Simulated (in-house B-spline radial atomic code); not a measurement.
## Solving the quasi-particle equation for 7s up of Fl IX (Fl8+)

Configuration [Rn] 5f14 6d5 7s1, highest spin, start PBE; correlation leaves out the 4 deepest shells. Computed with an all-electron radial atomic-structure program (B-spline basis): all electrons, scalar-relativistic (spin-free one-electron X2C), finite nucleus, each spin shell either full or empty, empty states to l = 9 with an (l + 1/2)⁻⁴ tail; G0W0 by contour deformation at full frequency.

The configuration is carried over from the isoelectronic series.

At the mean-field level ε = -106.868 eV the matrix elements are Σx = -27.682 eV, v_xc = -22.755 eV and Σc(ε) = -2.07 eV, and the slope of the correlation self-energy is dΣc/dω = -0.0243. The quasi-particle energy solves E = ε + Σx − v_xc + Σc(E).

(1) What does the linearised equation give?

(2) How does that compare with the full solution and with static screening?

Results:

(1) Z = 1/(1 − dΣc/dω) = 1/1.0243 = 0.9763. The first-order shift is Σx − v_xc + Σc(ε) = -27.682 − (-22.755) + (-2.07) = -6.997 eV, so E ≈ ε + Z × shift = -106.868 + 0.9763 × (-6.997) = -113.699 eV.

(2) Solving the equation at full frequency dependence gives E = -113.703 eV, where Σc = -1.907 eV and the weight is 0.977; the linearised value is off by 4 meV. Leaving Z out would give -113.865 eV. Static COHSEX puts -3.818 eV in place of Σc and gives -115.613 eV, 1.91 eV deeper.

Timing: the calculation behind this took 28 s of wall time on one thread of AMD EPYC 7R43 (Zen 3). The host was shared with other jobs, which can slow a run.
